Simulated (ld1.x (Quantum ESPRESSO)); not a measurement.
## What one change does to a pseudopotential (Pu, TM semilocal)

- Element: Pu
- Generator: ld1.x (Quantum ESPRESSO) 7.5
- Type: norm-conserving Troullier–Martins (semilocal form)
- Functional: PBE
- Relativity: scalar-relativistic
- Frozen core: [Xe] 4f14 5d10
- Valence charge: 16
- Reference configuration: 5f6 6s2 6p6 6d0 7s0 7p0 (charge +2)
- Partial waves: 6s (bound): rc 2.15 bohr; 6d (bound, empty): rc 2.70 bohr; 5f (bound): rc 1.40 bohr; 6p (bound): rc 1.95 bohr
- Local potential: the p channel
- Core correction: none

All-electron outer shells of the reference configuration (PBE, scalar-relativistic, ld1.x):

```tsv
shell	level (eV)	outermost node (bohr)	outermost maximum (bohr)
5p	-236.20	0.39	0.67
5d	-119.20	0.41	0.76
6s	-62.41	0.75	1.29
6p	-35.74	0.85	1.56
5f	-15.21	0.42	0.99
7s	-14.60	1.68	3.18
6d	-13.14	1.03	2.27
7p	-9.71	2.11	4.08
```

Change: wave 6s (bound): rc 2.15 bohr becomes 6s (bound): rc 2.64 bohr.

Cutoffs: the cutoffs (Ry, on a coarse ladder) from which the occupation-weighted sum of valence levels, in a spherical-Bessel basis at the reference potential, stays within 10 and 1 mRy of its value at 400 Ry; they do not see the model core or the augmentation charge, which bear on the density cutoff. Errors are all-electron minus pseudo energies relative to the spin-unpolarised reference configuration.

Question: What does the change do?

Answer: The potential gets neither clearly harder nor softer (120 Ry and 140 Ry → 120 Ry and 140 Ry); a bound ghost appears in s, which as a rule spoils a file; the number of tests that count goes from 7 to 6; of the 6 tests that both files solve, the error grows in 6 and shrinks in 0 by more than 15 % and 0.3 meV (median size 1298.8 → 4242.8 meV). More of the atom is replaced by a form fitted at one configuration, so other configurations suffer. A semilocal file is local in each channel, so a ghost entry of none says nothing of the separable form that plane-wave codes build from it.

```tsv
quantity	base	changed
cutoff, loose	120 Ry	120 Ry
cutoff, tight	140 Ry	140 Ry
loose cutoff by channel (10 mRy a level)	s 18 Ry, f 100 Ry, p 25 Ry	s 10 Ry, f 100 Ry, p 25 Ry
bound ghosts	none	s
tests counted (converged, no solver errors)	7 of 7	6 of 7
error for 5f6 6s2 6p6 6d0 7s1 7p0, meV [ΔE -11.72 eV]	+1111	+3772
error for 5f5 6s2 6p6 6d0 7s0 7p0, meV [ΔE 21.66 eV]	+49	+69
error for 5f5 6s2 6p6 6d1 7s1 7p0, meV [ΔE -9.30 eV]	+1486	+4713
error for 5f5 6s2 6p6 6d0 7s2 7p0, meV [ΔE -10.89 eV]	+3104	+9442
error for 5f6 6s2 6p5 6d0 7s2 7p0, meV [ΔE 8.83 eV]	+2680	+8581
error for 5f6 6s2 6p6 6d1 7s0 7p0, meV [ΔE -9.52 eV]	+1.5	+1.8
s: phases at 2.97 bohr within 0.05 rad from the reference energy up to (Ry; the scan ends near 5)	-2.0	-2.7
p: phases at 2.97 bohr within 0.05 rad from the reference energy up to (Ry; the scan ends near 5)	-0.0	-0.0
d: phases at 2.97 bohr within 0.05 rad from the reference energy up to (Ry; the scan ends near 5)	1.8	1.8
f: phases at 2.97 bohr within 0.05 rad from the reference energy up to (Ry; the scan ends near 5)	to the end of the scan	to the end of the scan
```

Base: These tests converged, but a pseudo level misses the all-electron one widely, so the file describes the atom poorly there or has found another state: 5f6 6s2 6p6 6d0 7s2 7p0: 5f by 1.0 eV; 5f5 6s2 6p6 6d0 7s0 7p0: empty 7s by 2.4 eV. Changed file: Tests not counted: 5f6 6s2 6p6 6d0 7s2 7p0 (pseudo-atom not self-consistent, printed error +13.6 eV). These tests converged, but a pseudo level misses the all-electron one widely, so the file describes the atom poorly there or has found another state: 5f6 6s2 6p6 6d0 7s1 7p0: 7s by 2.9 eV; 5f5 6s2 6p6 6d0 7s0 7p0: empty 7s by 6.8 eV (a node warning on the way); 5f5 6s2 6p6 6d1 7s1 7p0: 7s by 3.7 eV; 5f5 6s2 6p6 6d0 7s2 7p0: 5f by 4.0 eV; 5f6 6s2 6p5 6d0 7s2 7p0: 5f by 3.5 eV; 5f6 6s2 6p6 6d1 7s0 7p0: empty 7s by 2.5 eV. A true bound ghost makes a file unfit for plane-wave use even where its test errors are small: the radial tests pick states by their node count and pass the ghost by. Where a test does run into it, the solver fails or the error is huge.

The phases are scanned on a grid, which can step over a narrow ghost, so a range of agreement may be shorter than given.

Timing: of two timed runs behind this, the shorter took 3.3 s of wall time and the longer 3.9 s, on one thread (processor not recorded).
